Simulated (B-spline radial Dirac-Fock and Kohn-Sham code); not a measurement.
Satellites and hypersatellites of the K lines of Db³⁺

System: dubnium as Db³⁺, configuration [Rn] 5f14 6d2 (predicted ground configuration).

The run's input, task.json:

```json
{"items": [{
  "Z": 105,
  "q": 3,
  "cfg": [[1, 0, 2], [2, 0, 2], [2, 1, 6], [3, 0, 2], [3, 1, 6], [3, 2, 10], [4, 0, 2], [4, 1, 6], [4, 2, 10], [4, 3, 14], [5, 0, 2], [5, 1, 6], [5, 2, 10], [5, 3, 14], [6, 0, 2], [6, 1, 6], [6, 2, 2]],
  "A": 268,
  "rrms": 5.9599,
  "do": ["binding", "quiet", "double"]
}]}
```

Run with: `python xray_run.py task.json out`

Level of theory: ΔSCF Dirac-Fock with Breit, self-energy and vacuum polarisation, finite nucleus, configuration average; a B-spline atomic structure program. Each two-hole energy is an average over J within one jj subconfiguration, not an observable level; in light atoms, where LS coupling holds, the j-resolved values are not observed lines, and for a K spectator the Kα1 hypersatellite is nearly forbidden. Electron correlation is not included.

Lines without a spectator: Kα2 (K-L2) 129858.2 eV, Kα1 (K-L3) 137333.9 eV, Kβ3 (K-M2) 152737.4 eV, Kβ1 (K-M3) 154531.0 eV. Shifts in eV with one spectator hole (a dash: not computed, or left out as unreliable):

```csv
spectator hole,Kα2,Kα1,Kβ3,Kβ1
K (1s),+1809.6,+2128.3,+2404.5,+2482.1
L2 (2p1/2),+280.0,+436.9,–,+694.3
L3 (2p3/2),+118.2,+163.3,+355.4,–
M2 (3p1/2),–,+79.2,+121.7,+148.0
M3 (3p3/2),+21.83,–,+70.3,+77.4
M4 (3d3/2),+5.07,+4.79,–,–
M5 (3d5/2),-1.39,+5.83,–,–
```
